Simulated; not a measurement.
Reactions of `BO[SiH2]C#C`.

Program: an electronic-structure code. Geometries: PBE0-D4/def2-TZVP. ΔE: electronic, gas phase. CBS: MP2 limit from def2 TZ/QZ plus the TZ coupled-cluster correction, frozen cores. This one scheme is used for every species. Each species was taken in one conformer, which may not be the lowest.

Problem. Order these by ΔE at CCSD(T)/CBS, lowest first. (Best estimate.)
A. `BO[SiH2]C#C` + `[SiH3]S` → `C#C[SiH2]S[SiH3]` + `BO`
B. `BO[SiH2]C#C` + `[SiH3]S` → `BO[SiH2]S[SiH3]` + acetylene
C. `BO[SiH2]C#C` + `CCCO` → `BOCCC` + `C#C[SiH2]O`
D. `BO[SiH2]C#C` + `BC(F)CCl` → `BO[SiH2]B` + `C#CC(F)CCl`
E. `BO[SiH2]C#C` + H–F → `C#C[SiH2]F` + `BO`
F. `BO[SiH2]C#C` + H₂O → `C#C[SiH2]O` + `BO`
G. `BO[SiH2]C#C` + `C=C=N` → `C#CN=C=C` + `BO[SiH3]`
H. `BO[SiH2]C#C` + H₂ → `C#C[SiH3]` + `BO`

Solution. E (-44.8 kJ/mol), B (-33.4 kJ/mol), C (-15.7 kJ/mol), F (-3.4 kJ/mol), A (+19.2 kJ/mol), H (+67.1 kJ/mol), D (+85.6 kJ/mol), G (+109.5 kJ/mol).

Largest T1 diagnostic: 0.015, for `C#CN=C=C`.

Wall times of runs on species here: PBE0-D4/def2-TZVP vibrational analysis (16 runs), 0.15 s to 4.4 min each. They ran on 2 to 4 threads of various Arm Neoverse and Intel Xeon processors (where recorded). Some shared hosts; development build.
